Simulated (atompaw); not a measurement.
## Ge (Z = 32): variants of one PAW (atompaw) potential

Base potential:

* Element: germanium (Ge)
* Generator: atompaw 4.2.0.5
* Type: PAW
* Functional: PBEsol
* Relativity: scalar-relativistic
* Frozen core: [Ar] 3d10
* Valence charge: 4
* Reference configuration: 4s1.75 4p2.25
* Partial waves: 4s (bound): rc 2.45 bohr; 4s channel at -0.2 Ry: rc 1.40 bohr; 4p (bound): rc 2.45 bohr; 4p channel at 0.05 Ry: rc 2.45 bohr; 4d channel at -0.2 Ry: rc 2.45 bohr
* Local potential: ultrasoft scheme with l = 3 at 0 Ry, radius 2.35 bohr
* Core correction: smooth core density matched at 2.25 bohr
* Augmentation charge: besselshape compensation charge, radius 1.90 bohr; PAW radius 2.45 bohr; waves and projectors: custom polynom vanderbiltortho

Cutoffs, loose and tight: the cutoffs (Ry, on a coarse ladder) from which the occupation-weighted sum of valence levels, in a spherical-Bessel basis at the reference potential, stays within 10 and 1 mRy of its value at 400 Ry. They see the waves, projectors and local potential, not the compensation charge or the core. A dash means not determined.

A true bound ghost makes a file unfit for plane-wave use even where its test errors are small: the radial tests pick states by their node count and pass the ghost by.

```tsv
change	outcome	cutoff, loose	cutoff, tight	bound ghosts
base	generated, no UPF (negative core plus compensation charge)	6 Ry	8 Ry	s
functional PBE	generated, no UPF (negative core plus compensation charge)	6 Ry	8 Ry	s
core [Ar], valence charge 14; reference 3d10 4s1.75 4p2.25; waves now 4s (bound): rc 2.05 bohr; 4s channel at -0.05 Ry: rc 1.30 bohr; 4p (bound): rc 2.05 bohr; 4p channel at 1.55 Ry: rc 2.05 bohr; 3d (bound): rc 1.25 bohr; 3d channel at 1.45 Ry: rc 1.25 bohr; 4f channel at 0.45 Ry: rc 1.65 bohr; local potential ultrasoft scheme with l = 4 at 0 Ry, radius 1.85 bohr; core correction smooth core density matched at 1.85 bohr; augmentation besselshape compensation charge, radius 1.85 bohr; PAW radius 2.05 bohr; waves and projectors: custom polynom vanderbiltortho	generated	100 Ry	180 Ry	s
all radii scaled by about 1.31 (s 3.20, p 3.20, d 3.20 bohr); local potential ultrasoft scheme with l = 3 at 0 Ry, radius 3.06 bohr; augmentation besselshape compensation charge, radius 2.48 bohr; PAW radius 3.20 bohr; waves and projectors: custom polynom vanderbiltortho; core correction smooth core density matched at 2.94 bohr	generated	6 Ry	6 Ry	none
local potential ultrasoft scheme with l = 3 at 0 Ry, radius 2.24 bohr	generated, no UPF (negative core plus compensation charge)	6 Ry	8 Ry	s
reference 4s2 4p2	generated, no UPF (negative core plus compensation charge)	6 Ry	8 Ry	s
added wave 4d channel at 1.35 Ry: rc 1.95 bohr	generated, no UPF (negative core plus compensation charge)	6 Ry	8 Ry	s
augmentation besselshape compensation charge, radius 1.14 bohr; PAW radius 2.45 bohr; waves and projectors: custom polynom vanderbiltortho	generated, no UPF (negative core plus compensation charge)	6 Ry	8 Ry	s
local potential vpsmatchnc scheme with l = 3 at 0 Ry, radius 2.35 bohr	failed: atompaw: The overlap operator has at least one negative eigenvalue!	–	–	–
```

What comes out with this change to the base: core correction smooth core density matched at 1.94 bohr?

outcome: generated; cutoff, loose: 6 Ry; cutoff, tight: 8 Ry; bound ghosts: s.

Cost: 9 timed runs behind this (1 unconverged or failed) lasted 7.6 to 8.6 s of wall time each (median 8.2 s), on one thread (processor not recorded).
